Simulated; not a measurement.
Reactions of C₃H₃Cl₂F₃ (`FC(F)(F)CC(Cl)Cl`).

Computed with an electronic-structure code on PBE0-D4/def2-TZVP structures; ΔE is electronic, products minus reactants. CBS: MP2 limit from def2 TZ/QZ plus the TZ coupled-cluster correction, frozen cores. This one scheme is used for every species. Functionals use def2-TZVPP. def2 core potentials past Kr. For In outer-core shells are correlated without core-valence functions, which leaves a few kJ/mol of doubt a bond. One conformer a species, not always the lowest. Close contacts that the SMILES don't draw, and that count in the energies: F···In 2.52 Å in `[F][In]([F])[O]CC(F)(F)F`.

| reaction | ωB97X-V (kcal/mol) | revPBE-D4 (kcal/mol) |
| --- | --- | --- |
| `FC(F)(F)CC(Cl)Cl` + HCl → `FC(F)(F)Cl` + `CC(Cl)Cl` | 9.7 | 7.0 |
| `FC(F)(F)CC(Cl)Cl` + CH₄ → `CCC(Cl)Cl` + `FC(F)F` | 4.2 | 2.9 |
| `FC(F)(F)CC(Cl)Cl` + `[OH][In]([F])[F]` → `[F][In]([F])[O]CC(F)(F)F` + `ClCCl` | 9.5 | 11.4 |
| `FC(F)(F)CC(Cl)Cl` + H₂O → `OC(Cl)Cl` + `CC(F)(F)F` | 1.2 | 0.3 |
| `FC(F)(F)CC(Cl)Cl` + `F[SiH2]Cl` → `F[SiH](Cl)C(F)(F)F` + `CC(Cl)Cl` | 1.8 | -1.5 |

Problem. Give the CCSD(T)/CBS values in the same order. (An estimate is asked.)

Solution. The calculation gave: 10.6, 3.3, 10.3, 4.0, 1.8 kcal/mol.

Largest T1 diagnostic: 0.018, for `[OH][In]([F])[F]`.

Wall times of runs on species here: PBE0-D4/def2-TZVP vibrational analysis (15 runs), 0.8 s to 2.7 min each. They ran on 2 to 4 threads of various AMD EPYC and Arm Neoverse processors (where recorded), plus one NVIDIA H100 GPU for 2 of the runs. Some shared hosts and GPUs; development build.
